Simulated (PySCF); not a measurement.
Ga(F)2(Cl)(OH2) (ClF2GaH2O), SMILES O.[F][Ga]([F])[Cl] (of its parts, which are bonded in the computed structure), neutral, multiplicity 1.

Geometry optimised at PBE-D3(BJ)/def2-SVP. The structure was generated by enumeration; whether it is a known compound was not checked.

Calculation: PBE-D3(BJ)/def2-SVP (PySCF).

Frequencies are harmonic and unscaled.

```json
[
 {"mode": "1", "ν (cm⁻¹)": "77", "IR (km/mol)": "0.1", "moving atoms (share of kinetic energy)": "F 40 %, O 33 %, H 17 %, Ga 10 %"},
 {"mode": "2", "ν (cm⁻¹)": "103", "IR (km/mol)": "6.6", "moving atoms (share of kinetic energy)": "O 48 %, Cl 23 %, Ga 11 %, H 10 %"},
 {"mode": "3", "ν (cm⁻¹)": "137", "IR (km/mol)": "2.0", "moving atoms (share of kinetic energy)": "F 49 %, Cl 29 %, Ga 18 %"},
 {"mode": "4", "ν (cm⁻¹)": "176", "IR (km/mol)": "47.4", "moving atoms (share of kinetic energy)": "F 77 %, Ga 13 %"},
 {"mode": "5", "ν (cm⁻¹)": "194", "IR (km/mol)": "69.8", "moving atoms (share of kinetic energy)": "F 57 %, Ga 29 %"},
 {"mode": "6", "ν (cm⁻¹)": "299", "IR (km/mol)": "76.5", "moving atoms (share of kinetic energy)": "H 94 %"},
 {"mode": "7", "ν (cm⁻¹)": "344", "IR (km/mol)": "12.6", "moving atoms (share of kinetic energy)": "O 71 %, Ga 17 %, H 8 %"},
 {"mode": "8", "ν (cm⁻¹)": "416", "IR (km/mol)": "53.1", "moving atoms (share of kinetic energy)": "Cl 66 %, Ga 24 %"},
 {"mode": "9", "ν (cm⁻¹)": "598", "IR (km/mol)": "224.1", "moving atoms (share of kinetic energy)": "H 65 %, F 18 %, O 17 %"},
 {"mode": "10", "ν (cm⁻¹)": "642", "IR (km/mol)": "11.4", "moving atoms (share of kinetic energy)": "H 53 %, F 34 %"},
 {"mode": "11", "ν (cm⁻¹)": "659", "IR (km/mol)": "108.1", "moving atoms (share of kinetic energy)": "F 66 %, Ga 18 %, H 14 %"},
 {"mode": "12", "ν (cm⁻¹)": "710", "IR (km/mol)": "62.6", "moving atoms (share of kinetic energy)": "F 42 %, H 33 %, Ga 23 %"},
 {"mode": "13", "ν (cm⁻¹)": "1565", "IR (km/mol)": "70.3", "moving atoms (share of kinetic energy)": "H 93 %"},
 {"mode": "14", "ν (cm⁻¹)": "3596", "IR (km/mol)": "65.2", "moving atoms (share of kinetic energy)": "H 96 %"},
 {"mode": "15", "ν (cm⁻¹)": "3686", "IR (km/mol)": "150.7", "moving atoms (share of kinetic energy)": "H 93 %"}
]
```
